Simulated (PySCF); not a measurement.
What settings do to a single point of [Eu(NO2)2]+

The sound run of [Eu(NO2)2]+ (singlet in the valence; each metal's 4f electrons, 6 of them, lie in its core potential, out of spins and levels) uses PySCF 2.14.0, RKS BP86, Eu lcecp-1-SVP with ECP52, O def2-SVP, N def2-SVP; non-relativistic Hamiltonian with scalar-relativistic core potentials where named; density fitting; no spin-orbit coupling, grid (50, 194), threshold 1e-8 Eh and 55 cycles, at the relaxed geometry:

```xyz
7

Eu    0.0000    0.0000    0.0000
O     0.7596    0.7596    2.0427
O    -0.7596   -0.7596    2.0427
N     0.0000    0.0000    2.7610
O     0.7596   -0.7596   -2.0427
O    -0.7596    0.7596   -2.0427
N     0.0000    0.0000   -2.7610
```

There Eu1 has a Mulliken charge of 1.47 e and the dipole about the centre of mass is 0.00 D. Each run below changes one thing and starts from free metal ions and neutral atoms unless it says otherwise; with 55 cycles, smearing, a level shift and second-order steps follow where DIIS fails, and their cycles count. Energy shifts count from the sound run. On f atoms grids over 110 angular points are at least (60, 302).

```tsv
change	outcome	cycles	energy shift (eV)	largest force component (eV/Å)	charge on Eu1 (e)	dipole about the centre of mass (D)
charge changed by +4, spin kept, limit 81 cycles	not converged	81	–	–	–	–
threshold 0.001	converged	6	0.0021	0.04	1.48	0.00
all coordinates × 1.12	converged	11	2.93	5.17	1.58	0.00
grid (10, 14)	converged	9	-1.36	5.00	1.62	0.00
```

(1) How does the run with this change end: start from a density of up to 30 smeared cycles (not counted)?

Unsound on purpose, so not properties of the compound: grid (10, 14).

Forces carry noise of the integration grid, about 0.01 to 0.03 eV/Å.

A frequency check found unstable modes (2, the lowest at -29 cm⁻¹), so the relaxed geometry is a saddle point, or these are noise. An lcecp potential fixes the number of 4f electrons, so in runs with it no electron can move into or out of that shell.

## Answers

(1) outcome converged, cycles 8, energy shift (eV) 0.0000, largest force component (eV/Å) 0.00, charge on Eu1 (e) 1.47, dipole about the centre of mass (D) 0.00.

Time and hardware: 7 timed runs behind this (inputs of 7 atoms; 1 unconverged or failed) lasted 4.6 to 34 s of wall time each (median 6.6 s), on 2 threads of Arm Neoverse V1. The hosts were shared with other jobs.
